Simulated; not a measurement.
Results of a calculation; reference values are marked as such.
Dispersion coefficients C6 (hartree bohr^6) between ground-configuration atoms and ions, from the Casimir-Polder integral (3/pi) of alpha_A(iw) alpha_B(iw). Level of theory: scalar-relativistic Kohn-Sham, exchange-only LDA, spin-unpolarised, spherical densities, finite nucleus; Fermi nuclear charge, rms radius of each element as measured or else 0.836 A^(1/3) + 0.57 fm (a radial shooting solver on a logarithmic mesh with Libxc functionals). Response by self-consistent Sternheimer equations with the Hartree and adiabatic exchange-only LDA kernel, the relativistic mass of each level held fixed and spin-orbit coupling left out. For heavy and open-shell atoms this level of theory can miss by tens of per cent.

\begin{tabular}{lrrrr}
C6 & Cu & Th & Te2+ & Cd+ \\ \hline
Cu & 289.1 &  &  &  \\
Th & 915.7 & 2941 &  &  \\
Te2+ & 156.7 & 472.1 & 102.6 &  \\
Cd+ & 186.0 & 570.6 & 114.3 & 130.2 \\
\end{tabular}

Static polarisabilities (bohr^3): Cu ([Ar] 3d10 4s1) 43.71, Th ([Rn] 6d2 7s2) 161.3, Te2+ ([Kr] 4d10 5s2 5p2) 15.16, Cd+ ([Kr] 4d10 5s1) 21.51. The combination rule 2 Ca Cb / ((alpha_b/alpha_a) Ca + (alpha_a/alpha_b) Cb) gives 185.0 for Cd+-Cu, against 186.0 from the integral.

Cost: 4 timed runs behind this took 0.79 to 3.5 s of wall time each, on one thread (processor not recorded).
